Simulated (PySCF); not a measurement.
Cost against size for one kind of job: GIAO PBE0/pcSseg-1 NMR shielding, non-relativistic, gas phase in PySCF 2.14.0, density-fitted response routines; work: shieldings, ring-centre shieldings, charges and field gradients. Hardware: Arm Neoverse N1, one thread, shared host. The host was shared with other jobs, so the times are rough. Peak memory is the resident size of the whole Python process, interpreter and libraries included.

| species (SMILES) | atoms | electrons | basis functions | SCF cycles | wall time | peak memory |
| --- | --- | --- | --- | --- | --- | --- |
| FC[C@H]1C=C1[SiH2]CCl | 16 | 78 | 190 | 14 | 58 s | 0.85 GiB |
| O=C1CCB(F)CCO1 | 17 | 68 | 193 | 14 | 61 s | 0.86 GiB |
| Cl[C@@H]1[C@@H]2BBC=C[C@H]1CC2 | 21 | 80 | 232 | 14 | 1.7 min | 1.1 GiB |
| BC1=C[C@@]2(Cl)CC[C@@H]1[C@H]2B | 21 | 80 | 232 | 14 | ? | ? |
| CC(C)[C@@]1(F)CC[C@H](F)C1 | 24 | 80 | 240 | 12 | 1.8 min | 1.1 GiB |
| CC(C)S[C@@H]1C[Si@@H]1CC#N | 23 | 92 | 249 | 14 | 2.0 min | 1.2 GiB |

Estimate the withheld figures.

`BC1=C[C@@]2(Cl)CC[C@@H]1[C@H]2B`: 99 s, 1.1 GiB.
